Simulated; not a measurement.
A set of 12 reactions (group exchange), with CCSD(T)/CBS values in kJ/mol:

| reaction | ΔE |
| --- | --- |
| `CC1(I)CC1` + BH₃ → `BC1(C)CC1` + HI | -66.3 |
| `C[Si](O)([SiH3])Cl` + CH₄ → `C[Si](C)([SiH3])Cl` + H₂O | 98.6 |
| `OC(F)[SiH2]Br` + CH₄ → `C[SiH2]C(O)F` + HBr | 97.4 |
| `[NH2][Mg][F]` + `CCC` → `C[CH](C)[Mg][F]` + NH₃ | 95.0 |
| `BNBNC` + SiH₄ → `CNB[SiH3]` + `BN` | 73.4 |
| `OC(F)[SiH2][SiH3]` + `N=C=C(O)F` → `OC(F)[SiH3]` + `OC(F)=C=N[SiH3]` | -46.6 |
| `CCOC=O` + `C#C` → `C#CCOC=O` + CH₄ | -6.0 |
| `CNC#CCF` + CH₄ → `CC#CNC` + `CF` | 12.8 |
| `C=C[Se][GeH3]` + `C=O` → `O=C[Se][GeH3]` + `C=C` | -48.6 |
| `OC(O)=[CH][SnH3]` + `CF` → `[CH3][SnH3]` + `OC(O)=CF` | 22.0 |
| `C[S][InH2]` + `CC#N` → `CCC#N` + `[SH][InH2]` | -19.6 |
| `[SiH3][SiH2][SeH]` + `N[SiH3]` → `N[SiH2][SiH2][SeH]` + SiH₄ | -0.6 |

Program: an electronic-structure code. Geometries: PBE0-D4/def2-TZVP. ΔE: electronic, gas phase. CBS: MP2 limit from def2 TZ/QZ plus the TZ coupled-cluster correction, frozen cores. This one scheme is used for every species. DFT in def2-TZVPP. B3LYP here is the variant with VWN-RPA as its local correlation; programs differ in this. Elements past krypton have def2 core potentials. For Br, Ge, I, In, Mg, Se, Sn outer-core shells are correlated without core-valence functions, which leaves a few kJ/mol of doubt a bond. Scalar relativity is left out up to krypton. One conformer a species, not always the lowest.

(1) Give the mean, mean absolute and largest difference (level minus CCSD(T)/CBS, kJ/mol) for: PBE-D4, r2SCAN-D4, PBE0-D4, B3LYP-D4, ωB97M-V, B2PLYP, r2SCAN, B3LYP, HF/def2-TZVPP, SCS-MP2/def2-TZVPP, CCSD(T)/def2-TZVPP, HF/def2-QZVPP, MP2/CBS(def2), CCSD/CBS(def2). (Best estimate.)

The largest T1 diagnostic in the set is 0.015, for `C=O` (customary mark 0.02).

CCSD(T)/CBS is a level of theory with its own doubt, and the functionals carry their triple-zeta basis error, so these figures describe this set and don't rank the functionals.

Results:

(1) The program gave:
| level | mean | mean absolute | largest |
| --- | --- | --- | --- |
| PBE-D4 | -3.4 | 8.8 | 18.6 |
| r2SCAN-D4 | -1.3 | 6.0 | -14.4 |
| PBE0-D4 | -2.2 | 5.3 | 13.2 |
| B3LYP-D4 | -0.9 | 3.9 | -7.6 |
| ωB97M-V | -1.2 | 3.1 | -9.3 |
| B2PLYP | -0.5 | 4.1 | 10.0 |
| r2SCAN | -1.3 | 6.3 | -14.9 |
| B3LYP | -1.5 | 5.7 | 11.9 |
| HF/def2-TZVPP | 2.7 | 9.5 | -21.4 |
| SCS-MP2/def2-TZVPP | 0.9 | 4.3 | -13.6 |
| CCSD(T)/def2-TZVPP | -0.6 | 1.6 | -5.0 |
| HF/def2-QZVPP | 2.8 | 9.9 | -23.0 |
| MP2/CBS(def2) | 1.1 | 3.7 | -12.1 |
| CCSD/CBS(def2) | 0.3 | 1.8 | 3.8 |

Wall-clock times of runs on species here (2 to 14 atoms): PBE-D4/def2-TZVPP single point (43 runs), 0.25 to 16 s each on 2 to 4 threads, plus one NVIDIA H100 GPU for one of the runs; B3LYP-D4/def2-TZVPP single point (43 runs), 0.25 to 30 s each on 2 to 4 threads, plus one NVIDIA H100 GPU for one of the runs; PBE0-D4/def2-TZVP vibrational analysis (29 runs), 0.8 s to 3.7 min each on 2 to 4 threads; CCSD(T)/def2-TZVPP single point (43 runs), 0.3 s to 16 min each on 2 to 4 threads, plus one NVIDIA H100 GPU for 2 of the runs. They ran on various AMD EPYC, Arm Neoverse and Intel Xeon processors (where recorded). Some hosts and some GPUs were shared with other jobs. The program was a development build.
